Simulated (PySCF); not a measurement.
## Computed vibrations of [Pb(CH3)3]+

[Pb(CH3)3]+ (singlet). PySCF 2.14.0, RKS PBE0, Pb def2-SVP with ECP60, C def2-SVP, H def2-SVP; non-relativistic Hamiltonian with scalar-relativistic core potentials where named; density fitting; no spin-orbit coupling. Central differences of gradients.

```xyz
13

Pb    0.0000    0.0000    0.0000
C     2.2152   -0.0138    0.0000
H     2.5486    0.5254   -0.8986
H     2.5486    0.5254    0.8986
H     2.5744   -1.0497    0.0000
C    -1.0957    1.9253    0.0000
H    -1.7293    1.9444   -0.8986
H    -1.7293    1.9444    0.8986
H    -0.3782    2.7543    0.0000
C    -1.1195   -1.9116    0.0000
H    -0.8193   -2.4699   -0.8986
H    -0.8193   -2.4699    0.8986
H    -2.1963   -1.7047    0.0000
```

Run from Python with OMP_NUM_THREADS=2. Where DIIS fails, smearing, a level shift and second-order steps follow.
It took 68 s on 2 threads of Arm Neoverse V2, on a shared host.

(1) What are the harmonic wavenumbers and infrared intensities?

(2) Is this a minimum?

Answers

(1) Modes are labelled in C3h; negative numbers are unstable modes, those under 60 cm⁻¹ near the noise; a finer grid moves soft modes by up to 10 cm⁻¹.
| cm⁻¹ | km/mol | symmetry |
| --- | --- | --- |
| -54 | – | e'' |
| -54 | – | e'' |
| -49 | – | a'' |
| 111 | 1.1 | e' |
| 111 | 1.1 | e' |
| 119 | 0.5 | a'' |
| 453 | 0.0 | a' |
| 495 | 7.4 | e' |
| 495 | 7.4 | e' |
| 701 | 0.0 | e'' |
| 701 | 0.0 | e'' |
| 738 | 0.0 | a' |
| 807 | 38.9 | a'' |
| 818 | 69.6 | e' |
| 818 | 69.6 | e' |
| 1190 | 6.1 | e' |
| 1190 | 6.1 | e' |
| 1214 | 0.0 | a' |
| 1407 | 8.0 | e' |
| 1407 | 8.0 | e' |
| 1409 | 0.0 | a' |
| 1411 | 0.0 | e'' |
| 1411 | 0.0 | e'' |
| 1415 | 32.3 | a'' |
| 3074 | 10.4 | e' |
| 3074 | 10.4 | e' |
| 3075 | 0.0 | a' |
| 3200 | 0.0 | e'' |
| 3200 | 0.0 | e'' |
| 3201 | 22.1 | a'' |
| 3232 | 15.6 | e' |
| 3232 | 15.6 | e' |
| 3232 | 0.0 | a' |

(2) Probably not: 3 unstable, though so soft as to be near the noise; the lowest moves the atoms so:
```
Pb   0.00  0.00  0.00
C    0.00  0.00 -0.03
H   -0.03 -0.28 -0.20
H    0.03  0.28 -0.20
H    0.00  0.00  0.27
C    0.00  0.00  0.04
H    0.10  0.07 -0.03
H   -0.10 -0.07 -0.03
H    0.00  0.00  0.17
C    0.00  0.00 -0.01
H    0.34 -0.21  0.23
H   -0.34  0.21  0.23
H    0.00  0.00 -0.45
```
